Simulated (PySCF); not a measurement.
This PySCF input asks for the NMR shieldings of SMILES C(#C)/C=C\[B@-](P)([PH3+])Cl, C₄H₈BClP₂; the geometry comes from GFN2-xTB.

```python
import basis_set_exchange as bse
import numpy as np
from pyscf import gto, dft
from pyscf.prop import nmr

atoms = """
C    -2.050589    1.107240   -1.560245
C    -1.845780    0.211854   -0.779397
C    -1.709172   -0.865963    0.118718
C    -0.542406   -1.234556    0.660047
B     0.849356   -0.539425    0.441494
P     1.705585    0.296469    2.023434
P     1.017259    0.791153   -0.968883
Cl    2.095491   -1.627167   -0.447229
H    -2.245224    1.890110   -2.232556
H    -2.632298   -1.389117    0.339071
H    -0.565617   -2.089082    1.327229
H     0.527025    0.751922    2.598954
H     1.721104   -0.841163    2.811430
H     0.823296    0.348857   -2.255604
H     0.488425    2.074572   -1.051708
H     2.355948    1.123240   -1.036168
"""
names = dict.fromkeys(["C", "B", "P", "Cl", "H"], "pcSseg-1")
basis = {el: gto.basis.parse(bse.get_basis(n, elements=[el], fmt="nwchem")) for el, n in names.items()}
mol = gto.M(atom=atoms, basis=basis, charge=0, verbose=0)
mf = dft.RKS(mol, xc="PBE0")
mf.grids.level = 2
mf.grids.alignment = dft.numint.BLKSIZE   # the property module wants whole blocks of grid points
mf.conv_tol = 1e-9
mf.kernel()

calc = nmr.RKS(mf)   # GIAO
C = mf.mo_coeff
Co = C[:, mf.mo_occ > 0]
resp = mf.gen_response(singlet=True, hermi=2)
def vind(x):   # induced exchange potential for any number of trial vectors
    d = np.einsum("pi,xij,qj->xpq", C, 2 * x.reshape(-1, C.shape[1], Co.shape[1]), Co, optimize=True)
    return np.einsum("xpq,pi,qj->xij", resp(d - d.transpose(0, 2, 1)), C, Co, optimize=True).ravel()
mo1, _ = nmr.rhf.solve_mo1(calc, with_cphf=vind)
sigma = calc.kernel(mo1)
for i, s in enumerate(sigma):   # ppm
    w = np.linalg.eigvalsh((s + s.T) / 2)
    print("%2d %-2s iso %8.1f  s11 %8.1f  s22 %8.1f  s33 %8.1f" % (i, mol.atom_pure_symbol(i), w.mean(), *w))
```

Task: What does it print?

Result: 
```
 0 C  iso     89.6  s11     26.2  s22     60.0  s33    182.7
 1 C  iso     94.2  s11     -2.6  s22     -1.5  s33    286.7
 2 C  iso     72.2  s11    -26.6  s22     91.9  s33    151.3
 3 C  iso     21.4  s11   -119.0  s22     20.1  s33    163.1
 4 B  iso    115.2  s11    101.7  s22    116.2  s33    127.8
 5 P  iso    545.9  s11    474.3  s22    560.4  s33    602.9
 6 P  iso    471.4  s11    413.8  s22    457.1  s33    543.3
 7 Cl iso    875.4  s11    769.2  s22    880.9  s33    976.0
 8 H  iso     28.6  s11     24.6  s22     26.2  s33     35.2
 9 H  iso     25.9  s11     22.0  s22     26.6  s33     29.1
10 H  iso     24.8  s11     20.8  s22     25.2  s33     28.3
11 H  iso     30.3  s11     25.0  s22     28.3  s33     37.6
12 H  iso     29.8  s11     25.2  s22     27.3  s33     36.9
13 H  iso     27.1  s11     22.6  s22     25.5  s33     33.2
14 H  iso     26.6  s11     20.8  s22     24.6  s33     34.5
15 H  iso     27.5  s11     23.2  s22     25.7  s33     33.6
```

These numbers come from an equivalent density-fitted implementation of the same equations, which agrees with the script to about 0.01 ppm for H and up to a few tenths of a ppm for heavy atoms, so last digits may differ.

Size and cost of the density-fitted run: 197 basis functions, 68 s wall time on 1 thread of an Arm Neoverse N1, shared host; peak memory 0.88 GiB.
